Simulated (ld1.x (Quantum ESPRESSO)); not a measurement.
**Ta (Z = 73): PAW pseudisation with PBEsol, scalar-relativistic reference atom.**

ld1.x (Quantum ESPRESSO) 7.5 input, shortened:

```
&input
   title='Ta', zed=73., rel=1, dft='PBESOL', iswitch=3,
   config='[Xe] 4f14 5d3 5f-2 6s1.5 6p0'
 /
 &inputp
   pseudotype=3, lpaw=.true., tm=.true., lloc=-1, rcloc=1.75,
   nlcc=.true., rcore=1.15,
   which_augfun='BESSEL', rmatch_augfun=1.35
 /
8
6S  1  0   1.50   0.00  1.90  2.15  0.0
6S  1  0   0.00  -0.30  1.90  2.15  0.0
5P  2  1   6.00   0.00  1.70  2.05  0.0
6P  3  1   0.00   0.00  1.70  2.05  0.0
5D  3  2   3.00   0.00  1.25  1.70  0.0
5D  3  2   0.00   3.25  1.25  1.70  0.0
5F  4  3  -2.00   0.40  1.45  1.90  0.0
5F  4  3  -2.00   2.85  1.45  1.90  0.0
 &test
   configts(1)='5p6 5d3 6s1.5 6p0'
 /
```

All-electron outer shells of the reference configuration (PBEsol, scalar-relativistic, ld1.x):

| shell | level (eV) | outermost node (bohr) | outermost maximum (bohr) |
| --- | --- | --- | --- |
| 5p | -42.88 | 0.58 | 1.13 |
| 4f | -28.19 | – | 0.44 |
| 6s | -8.48 | 1.32 | 2.71 |
| 5d | -6.95 | 0.65 | 1.58 |
| 6p | -3.87 | 1.59 | 3.61 |

(1) Does the generator finish with these settings?

## Answers

(1) No. ld1.x (Quantum ESPRESSO) 7.5 stopped with "new_paw_hamiltonian: negative rho": the pseudo-density turned negative during the self-consistent test, most likely because a state had been found with a wrong node count and its wave set to zero before. Before that it printed "Warning: n=1, l=0 expected 0 nodes, found 1".

Run time: the calculation behind this lasted 0.73 s of wall time on one thread (processor not recorded).
